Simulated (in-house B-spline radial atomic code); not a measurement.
Ionisation energies along the 6-electron series, configuration [He] 2s2 2p2, as differences of self-consistent energies. Dirac energy differences include first-order Breit, QED and recoil terms. NIST's values go from ground level to ground level; the uncertainty of those that are theory runs from under 0.1 % in few-electron ions to several per cent in heavy many-electron ones. Computed with an all-electron radial atomic-structure program (B-spline basis): Dirac-Hartree-Fock, average of the configuration, finite nuclei.

```csv
ion,configuration after,ionisation energy (eV),IE/(q+1)² (eV),Breit and QED recoil part (eV),tabulated value (eV),tabulated kind,computed minus tabulated (eV)
Bi77+,[He] 2s2 2p1,22556.8,3.7076,-35.933,24150,tabulated theory,-1593
Po78+,[He] 2s2 2p1,23168.2,3.7123,-37.491,24860,tabulated theory,-1692
At79+,[He] 2s2 2p1,23789.7,3.7171,-39.102,25580,tabulated theory,-1790
Rn80+,[He] 2s2 2p1,24421.5,3.7222,-40.769,26310,tabulated theory,-1889
Fr81+,[He] 2s2 2p1,25063.5,3.7275,-42.495,27060,tabulated theory,-1997
Ra82+,[He] 2s2 2p1,?,?,?,?,tabulated theory,?
Ac83+,[He] 2s2 2p1,26379.1,3.7385,-46.129,28610,tabulated theory,-2231
Th84+,[He] 2s2 2p1,27053.1,3.7444,-48.043,29410,tabulated theory,-2357
Pa85+,[He] 2s2 2p1,27738.0,3.7504,-50.023,30230,tabulated theory,-2492
U86+,[He] 2s2 2p1,28434.0,3.7566,-52.073,31060,tabulated theory,-2626
Np87+,[He] 2s2 2p1,29141.3,3.7631,-54.195,31910,tabulated theory,-2769
Pu88+,[He] 2s2 2p1,29860.2,3.7697,-56.393,32800,tabulated theory,-2940
Am89+,[He] 2s2 2p1,30590.7,3.7766,-58.669,33700,tabulated theory,-3109
Cm90+,[He] 2s2 2p1,?,?,?,?,tabulated theory,?
Bk91+,[He] 2s2 2p1,32088.0,3.7911,-63.466,35500,tabulated theory,-3412
Cf92+,[He] 2s2 2p1,32855.1,3.7987,-65.996,36500,tabulated theory,-3645
Es93+,[He] 2s2 2p1,33634.9,3.8066,-68.617,37400,tabulated theory,-3765
Fm94+,[He] 2s2 2p1,34427.6,3.8147,-71.333,38400,tabulated theory,-3972
Md95+,[He] 2s2 2p1,?,?,?,?,tabulated theory,?
No96+,[He] 2s2 2p1,36052.9,3.8317,-77.07,40500,tabulated theory,-4447
Lr97+,[He] 2s2 2p1,36886.2,3.8407,-80.101,41600,tabulated theory,-4714
Rf98+,[He] 2s2 2p1,37733.7,3.85,-83.247,42700,tabulated theory,-4966
Db99+,[He] 2s2 2p1,38595.7,3.8596,-86.515,43800,tabulated theory,-5204
Sg100+,[He] 2s2 2p1,39472.6,3.8695,-89.913,44900,tabulated theory,-5427
```

(1) Fill in the row of Ra82+.

(2) Fill in the row of Cm90+.

(3) Fill in the row of Md95+.

Where a p, d or f electron is removed, the computed value is a mean over both j, so part of the spin-orbit splitting enters the gap to the tabulated one, beside averaging over terms, missing correlation and the tabulated value's own uncertainty.

Answers

(1) ionisation energy (eV): 25716.0; IE/(q+1)² (eV): 3.7329; Breit and QED recoil part (eV): -44.281; tabulated value (eV): 27830; computed minus tabulated (eV): -2114.

(2) ionisation energy (eV): 31333.3; IE/(q+1)² (eV): 3.7838; Breit and QED recoil part (eV): -61.025; tabulated value (eV): 34600; computed minus tabulated (eV): -3267.

(3) ionisation energy (eV): 35233.5; IE/(q+1)² (eV): 3.8231; Breit and QED recoil part (eV): -74.149; tabulated value (eV): 39500; computed minus tabulated (eV): -4267.

Cost: 48 timed runs behind this needed 0.21 to 0.66 s of wall time each (median 0.36 s), on one thread (processor not recorded).
